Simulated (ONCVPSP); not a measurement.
# Pseudopotential generation for Ga (Z = 31): ONCV, PBE, fully relativistic.

gallium (Ga), optimised norm-conserving Vanderbilt (ONCV), made with ONCVPSP 4.0.1 (PBE, fully relativistic). Core [Ne], reference 3s2 3p6 3d10 4s2 4p1. Waves: 3s+4s: rc 1.25 bohr, ncon 3, nbas 7, qcut 10.4 1/bohr, 2 projectors; 3p+4p: rc 1.15 bohr, ncon 4, nbas 7, qcut 12.2 1/bohr, 3 projectors, debl 3.6 Ha; 3d: rc 1.15 bohr, ncon 3, nbas 7, qcut 14.4 1/bohr, local. Local part: the d channel. Core correction: Teter function, fcfact 5, rcfact 1.65.

Open shells are filled in proportion to 2j + 1.

All-electron outer shells of the reference configuration (PBE, scalar-relativistic, ld1.x):

```csv
shell,level (eV),outermost node (bohr),outermost maximum (bohr)
2s,-1262.33,0.07,0.18
2p,-1098.84,–,0.15
3s,-148.13,0.27,0.56
3p,-98.86,0.24,0.56
3d,-19.15,–,0.53
4s,-8.95,0.81,1.90
4p,-2.58,0.87,2.53
```

**Question.** Does the generator finish with these settings?

**Answer.** Yes, a potential is produced.

**Question.** Estimate the cutoffs (Ha) at which the residual kinetic energy of the hardest occupied pseudo-wave falls to 1 and 0.1 mHa per electron.

**Answer.** 79 Ha and 89 Ha.

**Question.** What does a ghost test show?

**Answer.** Ghosts flagged at negative energy: s at -394.4 eV; no localised positive-energy state flagged. A true bound ghost makes a file unfit for plane-wave use.

**Question.** Which valence shell sets the plane-wave cutoff?

**Answer.** 3d: 79 Ha for 1 mHa per electron, against 53 Ha for 3p.

Its largest configuration-test error is +0.9 meV (3s2 3p6 3d10 4s1 4p0). 2 of 4 tests not solved or not reliable.

Timing: the ONCVPSP run behind this took 4.8 s of wall time on one thread (processor not recorded).
